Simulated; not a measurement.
## Nudged elastic band run: ClF$_{3}$H$_{2}$OZr

input.yaml

```yaml
crystal:
  periodic: [false, false, false]
  atoms:
    - { symbol: Zr, position_ang: [-0.187204, -0.329014, -0.837364] }
    - { symbol: Cl, position_ang: [1.553918, -1.69428, 0.135804] }
    - { symbol: F, position_ang: [-0.061006, -0.912489, -2.65674] }
    - { symbol: F, position_ang: [-1.989996, -0.817574, -0.410043] }
    - { symbol: F, position_ang: [0.09762, 1.561669, -1.106377] }
    - { symbol: H, position_ang: [0.606, 0.123653, 1.957985] }
    - { symbol: O, position_ang: [-0.097227, 0.554073, 1.43234] }
    - { symbol: H, position_ang: [0.077894, 1.514062, 1.484295] }
basis:
  gaussian: { orbitals: def2-SVP }
hamiltonian:
  xc: revpbe
neb:
  order_check: false
  images: 5
  f_tol: 0.05
  max_iterations: 60
  final_atoms:
    - { symbol: Zr, position_ang: [-0.50432431, 0.07637259, -0.7344375] }
    - { symbol: Cl, position_ang: [2.41273205, -0.65266251, 0.3901475] }
    - { symbol: F, position_ang: [-0.40014293, -1.70832034, -1.43762881] }
    - { symbol: F, position_ang: [-2.33320614, 0.57515323, -0.99825835] }
    - { symbol: F, position_ang: [0.48619366, 1.3907115, -1.72548528] }
    - { symbol: H, position_ang: [1.44582657, -0.30445931, 1.23361888] }
    - { symbol: O, position_ang: [-0.29507656, 0.20029966, 1.23990751] }
    - { symbol: H, position_ang: [-0.81200334, 0.42300517, 2.03203604] }
  initial_path:
    images:
      - { positions_ang: [[-0.187204, -0.329014, -0.837364], [1.553918, -1.69428, 0.135804], [-0.061006, -0.912489, -2.65674], [-1.989996, -0.817574, -0.410043], [0.09762, 1.561669, -1.106377], [0.606, 0.123653, 1.957985], [-0.097227, 0.554073, 1.43234], [0.077894, 1.514062, 1.484295]] }
      - { positions_ang: [[-0.28832562, -0.25677447, -0.88445048], [1.67523339, -1.54877819, 0.2602664], [-0.04412017, -1.03453439, -2.54441671], [-2.08847782, -0.6871039, -0.51247451], [0.06891113, 1.57468597, -1.21810603], [0.6977118, -0.01091422, 1.81620289], [-0.1199114, 0.51560125, 1.48099434], [0.0989777, 1.44791794, 1.60188411]] }
      - { positions_ang: [[-0.38944725, -0.18453493, -0.93153696], [1.79654879, -1.40327638, 0.38472879], [-0.02723434, -1.15657978, -2.43209343], [-2.18695964, -0.5566338, -0.61490602], [0.04020225, 1.58770295, -1.32983506], [0.7894236, -0.14548144, 1.67442077], [-0.14259581, 0.47712951, 1.52964868], [0.1200614, 1.38177387, 1.71947322]] }
      - { positions_ang: [[-0.49056887, -0.1122954, -0.97862343], [1.91786418, -1.25777457, 0.50919119], [-0.01034851, -1.27862517, -2.31977014], [-2.28544146, -0.4261637, -0.71733754], [0.01149338, 1.60071992, -1.44156409], [0.88113539, -0.28004867, 1.53263866], [-0.16528021, 0.43865776, 1.57830302], [0.14114511, 1.31562981, 1.83706233]] }
      - { positions_ang: [[-0.49515402, -0.04940607, -0.89722812], [2.08282013, -1.05607055, 0.46950996], [-0.14027998, -1.42185689, -2.02572303], [-2.30136302, -0.09239139, -0.81097781], [0.1697268, 1.53071712, -1.53620449], [1.06936579, -0.28818555, 1.4329654], [-0.20854566, 0.35920506, 1.46550452], [-0.17657104, 1.01808826, 1.90205357]] }
      - { positions_ang: [[-0.49973917, 0.01348326, -0.81583281], [2.24777609, -0.85436653, 0.42982873], [-0.27021146, -1.56508862, -1.73167592], [-2.31728458, 0.24138092, -0.90461808], [0.32796023, 1.46071431, -1.63084489], [1.25759618, -0.29632243, 1.33329214], [-0.25181111, 0.27975236, 1.35270602], [-0.49428719, 0.72054672, 1.96704481]] }
      - { positions_ang: [[-0.50432431, 0.07637259, -0.7344375], [2.41273205, -0.65266251, 0.3901475], [-0.40014293, -1.70832034, -1.43762881], [-2.33320614, 0.57515323, -0.99825835], [0.48619366, 1.3907115, -1.72548528], [1.44582657, -0.30445931, 1.23361888], [-0.29507656, 0.20029966, 1.23990751], [-0.81200334, 0.42300517, 2.03203604]] }
```

Command:

```bash
$ dft run input.yaml --threads 2 --pin off --max-ram 3072MiB --backend cpu --events-out ev --progress --plain --runs-dir out
```

Output, in part (warnings, iteration lines, the closing report on the highest movable image, with atoms numbered from 0):

```
NEB end point (image 0): max|allowed force component| = 2.000e-2 eV/Å (the criterion of neb.relax_end_points is 1.000e-2)
NEB end point (image 6): max|allowed force component| = 6.392e-3 eV/Å (the criterion of neb.relax_end_points is 1.000e-2)
NEB iter   1: max|band force component| = 1.632e1 eV/Å  barrier→ = 3.3146 eV  barrier← = 2.5194 eV  Δτ_max = 0.2000 Å  (202 SCF iters)
NEB iter   2: max|band force component| = 1.712e0 eV/Å  barrier→ = 0.9553 eV  barrier← = 0.1600 eV  Δτ_max = 0.2000 Å  (173 SCF iters)
NEB iter   3: max|band force component| = 2.470e0 eV/Å  barrier→ = 0.8513 eV  barrier← = 0.0561 eV  Δτ_max = 0.1013 Å  (160 SCF iters)
NEB iter   4: max|band force component| = 1.621e0 eV/Å  barrier→ = 0.8346 eV  barrier← = 0.0393 eV  Δτ_max = 0.1013 Å  (155 SCF iters)
NEB iter   5: max|band force component| = 1.248e0 eV/Å  barrier→ = 0.8327 eV  barrier← = 0.0374 eV  Δτ_max = 0.1006 Å  (156 SCF iters)
NEB iter   6: max|band force component| = 1.977e0 eV/Å  barrier→ = 0.8325 eV  barrier← = 0.0372 eV  Δτ_max = 0.0502 Å  (158 SCF iters)
NEB iter   7: max|band force component| = 7.634e-1 eV/Å  barrier→ = 0.8304 eV  barrier← = 0.0351 eV  Δτ_max = 0.0993 Å  (144 SCF iters)
NEB iter   8: max|band force component| = 7.197e-1 eV/Å  barrier→ = 0.8284 eV  barrier← = 0.0332 eV  Δτ_max = 0.0993 Å  (147 SCF iters)
NEB iter   9: max|band force component| = 3.748e-1 eV/Å  barrier→ = 0.8202 eV  barrier← = 0.0249 eV  CI = image 5  Δτ_max = 0.0997 Å  (148 SCF iters)
NEB iter  10: max|band force component| = 2.074e-1 eV/Å  barrier→ = 0.8209 eV  barrier← = 0.0256 eV  CI = image 5  Δτ_max = 0.1006 Å  (147 SCF iters)
NEB iter  11: max|band force component| = 1.339e-1 eV/Å  barrier→ = 0.8190 eV  barrier← = 0.0237 eV  CI = image 5  Δτ_max = 0.1010 Å  (147 SCF iters)
NEB iter  12: max|band force component| = 1.990e-1 eV/Å  barrier→ = 0.8159 eV  barrier← = 0.0206 eV  CI = image 5  Δτ_max = 0.0503 Å  (144 SCF iters)
NEB iter  13: max|band force component| = 1.686e-1 eV/Å  barrier→ = 0.8153 eV  barrier← = 0.0200 eV  CI = image 5  Δτ_max = 0.0507 Å  (142 SCF iters)
NEB iter  14: max|band force component| = 9.718e-2 eV/Å  barrier→ = 0.8151 eV  barrier← = 0.0198 eV  CI = image 5  Δτ_max = 0.0501 Å  (144 SCF iters)
NEB iter  15: max|band force component| = 3.564e-2 eV/Å  barrier→ = 0.8150 eV  barrier← = 0.0198 eV  CI = image 5  Δτ_max = 0.0000 Å  (287 SCF iters)
Total energy: -24025.81578045 eV, -882.9324446487 hartree
Atom 0 at    -0.373063     0.024413    -0.744261 Å, force     0.000287    -0.005904    -0.003843 eV/Å
Atom 1 at     2.254045    -0.572377     0.353529 Å, force     0.014286    -0.008470    -0.017643 eV/Å
Atom 2 at    -0.382650    -1.715138    -1.547832 Å, force    -0.000885     0.002466    -0.002244 eV/Å
Atom 3 at    -2.217010     0.527042    -0.834398 Å, force    -0.002430    -0.000719     0.000562 eV/Å
Atom 4 at     0.449017     1.378955    -1.821941 Å, force     0.000598     0.000713     0.000387 eV/Å
Atom 5 at     1.189628    -0.218373     1.227446 Å, force    -0.019470     0.008411     0.016904 eV/Å
Atom 6 at    -0.205549     0.139690     1.296596 Å, force     0.019880     0.005874     0.012292 eV/Å
Atom 7 at    -0.714418     0.435889     2.070762 Å, force    -0.012267    -0.002371    -0.006416 eV/Å
Dipole moment:    -0.162848     0.132163     0.649789 e Å
```

The run converged. Beside the main top the profile has a ripple of under 15 meV (maxima at images 1, 5), which may be a very shallow well or noise. A vibrational analysis at the climbing image gives one clearly imaginary mode, 188i cm⁻¹: a first-order saddle point. The orbitals stay closed-shell, which can raise the energy where a bond breaks towards radicals; this wasn't checked here.

Final band (atoms are numbered from 1 in the order of the input):

```csv
image,path coordinate (Å),energy (eV),H6–O7 (Å),Cl2–H6 (Å)
0,0.00,0.00,0.98,2.74
1,0.94,0.02,0.98,2.90
2,1.88,0.01,0.98,2.67
3,2.81,0.11,0.98,2.57
4,3.75,0.20,0.99,2.19
5,4.69,0.82,1.44,1.42
6,5.15,0.80,1.81,1.33
```

Time of the run: 2.6 min on 2 threads of AMD EPYC 7R43 64-Core Processor (Zen 3) (shared host), peak memory 0.18 GiB.
